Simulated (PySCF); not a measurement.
Someone meant to run PBE0/6-31G, IEF-PCM(water) (PySCF) on CH4BClS (SMILES CSBCl), singlet, geometry from GFN2-xTB.

The PySCF input:
```python
from pyscf import gto, scf, dft, solvent

mol = gto.Mole()
mol.atom = '''
    B    -0.457414    0.482255    0.214269
    Cl    0.408935    1.778702    0.907431
    H    -1.627059    0.521671    0.168502
    S     0.404450   -0.925359   -0.437592
    C    -0.972764   -1.971722   -1.034934
    H    -1.617641   -2.230982   -0.202515
    H    -0.526261   -2.866185   -1.454810
    H    -1.528485   -1.437634   -1.797777
'''
mol.basis = '6-31g'
mol.charge = 0
mol.spin = 0
mol.verbose = 3
mol.build()

mf = dft.RKS(mol)
mf.xc = 'pbe0'
mf = mf.PCM()
mf.with_solvent.method = 'IEFPCM-SMD'
mf.with_solvent.eps = 78.3553
mf.kernel()
```

It wrote (shortened):

```
WARN: PCM is an experimental feature. It is still in testing.
Features and APIs may be changed in the future.

Traceback (most recent call last):
  File "input.py", line 25, in <module>
  File "<string>", line 2, in kernel
  File "site-packages/pyscf/scf/hf.py", line 2099, in scf
  File "site-packages/pyscf/scf/hf.py", line 132, in kernel
  File "site-packages/pyscf/solvent/_attach_solvent.py", line 88, in get_veff
  File "site-packages/pyscf/solvent/ddcosmo.py", line 764, in kernel
  File "site-packages/pyscf/solvent/pcm.py", line 470, in _get_vind
  File "site-packages/pyscf/solvent/pcm.py", line 445, in build
RuntimeError: Unknown implicit solvent model: IEFPCM-SMD
```

**Question.** What went wrong, and how is it mended?

**Answer.** The model's name is misspelt. The run stops with an error: `RuntimeError: Unknown implicit solvent model: IEFPCM-SMD`. Mend: 'IEF-PCM'.
```diff
 mf = mf.PCM()
-mf.with_solvent.method = 'IEFPCM-SMD'
+mf.with_solvent.method = 'IEF-PCM'
 mf.with_solvent.eps = 78.3553
```
The mended run converges to -923.34186 Eh.
